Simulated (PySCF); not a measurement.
Isomers of C5H11NO, mass 101.084 u with the commonest isotopes. Method: PySCF, PBE0-D3(BJ)/def2-TZVP geometry optimisation, gas phase. One conformer each, none proved a minimum here; rigid rotors.

Task: Order these by rotational constant C, largest first.
A. `[CH3:1][CH2:2][CH2:3][NH:4][C:5]([CH3:6])=[O:7]` with C1–C2–C3–N4 64°, C2–C3–N4–C5 -109°, C3–N4–C5–C6 178°
B. `[CH3:1][CH2:2][CH2:3][CH2:4][C:5]([NH2:6])=[O:7]` with C1–C2–C3–C4 180°, C2–C3–C4–C5 180°, C3–C4–C5–N6 172°, C4–C5–N6–H -1° and 179°
C. `[CH3:1][C:2]([CH3:3])([CH3:4])[NH:5][CH:6]=[O:7]` with C2–N5–C6–O7 -1°
D. `[CH3:1][N:2]1[CH2:3][CH2:4][O:5][CH2:6][CH2:7]1` with C1–N2–C3–C4 179°, N2–C3–C4–O5 57°, C3–C4–O5–C6 -58°, C4–O5–C6–C7 58°

Result: C (1854 MHz), D (1738 MHz), A (1444 MHz), B (961.7 MHz).

Task: Order these by dipole moment, smallest first.
A. `[CH3:1][N:2]1[CH2:3][CH2:4][O:5][CH2:6][CH2:7]1` with C1–N2–C3–C4 179°, N2–C3–C4–O5 57°, C3–C4–O5–C6 -58°, C4–O5–C6–C7 58°
B. `[CH3:1][CH2:2][CH2:3][CH2:4][C:5]([NH2:6])=[O:7]` with C1–C2–C3–C4 180°, C2–C3–C4–C5 180°, C3–C4–C5–N6 172°, C4–C5–N6–H -1° and 179°
C. `[CH3:1][C:2]([CH3:3])([CH3:4])[NH:5][CH:6]=[O:7]` with C2–N5–C6–O7 -1° (N-tert-butylformamide)

Result: A (1.26 D), B (3.68 D), C (3.81 D).

Task: Order these by rotational constant A, smallest first.
A. `[CH3:1][C:2]([CH3:3])([CH3:4])[NH:5][CH:6]=[O:7]` with C2–N5–C6–O7 -1° (N-tert-butylformamide)
B. `[CH3:1][CH2:2][CH2:3][CH2:4][C:5]([NH2:6])=[O:7]` with C1–C2–C3–C4 180°, C2–C3–C4–C5 180°, C3–C4–C5–N6 172°, C4–C5–N6–H -1° and 179°
C. `[CH3:1][N:2]1[CH2:3][CH2:4][O:5][CH2:6][CH2:7]1` with C1–N2–C3–C4 179°, N2–C3–C4–O5 57°, C3–C4–O5–C6 -58°, C4–O5–C6–C7 58°
D. `[CH3:1][CH2:2][CH2:3][NH:4][C:5]([CH3:6])=[O:7]` with C1–C2–C3–N4 64°, C2–C3–N4–C5 -109°, C3–N4–C5–C6 178°

Result: A (4130 MHz), D (4663 MHz), C (4889 MHz), B (7834 MHz).

```csv
SMILES,point group,Ia (u·Å²),Ib (u·Å²),Ic (u·Å²),κ,μa (D),μb (D),μc (D)
CC(C)(C)NC=O,Cs,122.37,260.52,272.54,-0.92,2.86,2.51,0.02
CN1CCOCC1,Cs,103.38,213.37,290.84,-0.60,1.25,0.00,0.15
CCCCC(N)=O,–,64.51,473.97,525.51,-0.97,0.53,3.64,0.08
CCCNC(C)=O,C1,108.37,335.53,350.09,-0.96,0.90,2.70,2.40
```

Timing: 4 timed runs behind this (PBE0-D3(BJ)/def2-TZVP geometry optimisation; inputs of 18 atoms) needed 14 to 21 min of wall time each, on 2 threads of Intel Xeon at 2.5 GHz. The hosts were shared with other jobs.
